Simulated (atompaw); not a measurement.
**Building the PAW (atompaw) potential for nickel (PBE, scalar-relativistic).**

- Element: nickel (Ni)
- Generator: atompaw 4.2.0.5
- Type: PAW
- Functional: PBE
- Relativity: scalar-relativistic
- Frozen core: [Ne]
- Valence charge: 18
- Reference configuration: 3s2 3p6 3d8 4s2 4p0
- Partial waves: 3s (bound): rc 0.98 bohr; 4s (bound): rc 1.56 bohr; 3p (bound): rc 0.94 bohr; 4p (bound, empty): rc 1.56 bohr; 3d (bound): rc 1.56 bohr; 3d channel at 2.7 Ry: rc 1.56 bohr
- Local potential: vpsmatchnc scheme with l = 3 at 0 Ry, radius 1.14 bohr
- Core correction: smooth core density matched at 1.56 bohr
- Augmentation charge: besselshape compensation charge, radius 1.14 bohr; PAW radius 1.56 bohr; waves and projectors: custom polynom2 7 10 vanderbiltortho

All-electron outer shells of the reference configuration (PBE, scalar-relativistic, ld1.x):

| shell | level (eV) | outermost node (bohr) | outermost maximum (bohr) |
| --- | --- | --- | --- |
| 2s | -981.83 | 0.07 | 0.21 |
| 2p | -844.68 | – | 0.16 |
| 3s | -111.06 | 0.30 | 0.64 |
| 3p | -71.39 | 0.27 | 0.65 |
| 3d | -8.87 | – | 0.63 |
| 4s | -5.64 | 0.92 | 2.24 |
| 4p | -1.22 | 1.00 | 3.17 |

What the tests gave:

* Lowest eigenvalue of the overlap operator: 0.61 (s channel)
* Overlap eigenvalues printed by atompaw (projector basis): 0.648, 1.16, 2.95, 242, 6.42e+03, 3.74e+07
* Share of each valence orbital outside the PAW sphere: 3s 1 %, 4s 90 %, 3p 2 %, 4p 98 %, 3d 15 %

A Bessel basis up to 400 Ry misses an occupied level by 0.12 Ry, so cutoffs and ghosts were not judged.

Generation and tests took about 5.7 s on one core of a shared server CPU.
